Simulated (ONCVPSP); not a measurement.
mendelevium: ONCV pseudisation with LDA (Perdew-Wang 92), fully relativistic reference atom.

- Element: mendelevium
- Generator: ONCVPSP 4.0.1
- Type: optimised norm-conserving Vanderbilt (ONCV)
- Functional: LDA (Perdew-Wang 92)
- Relativity: fully relativistic
- Frozen core: [Rn]
- Valence charge: 15
- Reference configuration: 5f13 7s2
- Partial waves: 7s: rc 2.85 bohr, ncon 4, nbas 8, qcut 2.2 1/bohr, 3 projectors, debl 0.4 Ha; p scattering state at 0.42 Ha: rc 2.95 bohr, ncon 4, nbas 8, qcut 3.2 1/bohr, 2 projectors, debl 1.5 Ha; d scattering state at 0.03 Ha: rc 2.85 bohr, ncon 4, nbas 7, qcut 3.9 1/bohr, 2 projectors, debl 1.8 Ha; 5f: rc 1.45 bohr, ncon 4, nbas 9, qcut 13.6 1/bohr, 3 projectors, debl 0.9 Ha
- Local potential: polynomial inside 1.35 bohr (lpopt 5, dvloc0 3 Ha)
- Core correction: Teter function, fcfact 3, rcfact 1.7

Open shells are filled in proportion to 2j + 1.

All-electron outer shells of the reference configuration (LDA (PZ), scalar-relativistic, ld1.x):

| shell | level (eV) | outermost node (bohr) | outermost maximum (bohr) |
| --- | --- | --- | --- |
| 5f | -5.55 | 0.36 | 0.81 |
| 7s | -4.31 | 1.47 | 3.11 |

Q: Does the generator finish with these settings?

A: No. ONCVPSP 4.0.1 stopped with "ERROR pspot: first pseudo wave function has node, program will stop": the optimised pseudo-wave of the first projector has a node, so the radial equation cannot be inverted for a potential. It happened in the p channel.

Time and hardware: the ONCVPSP run behind this lasted 1.4 s of wall time on one thread (processor not recorded).
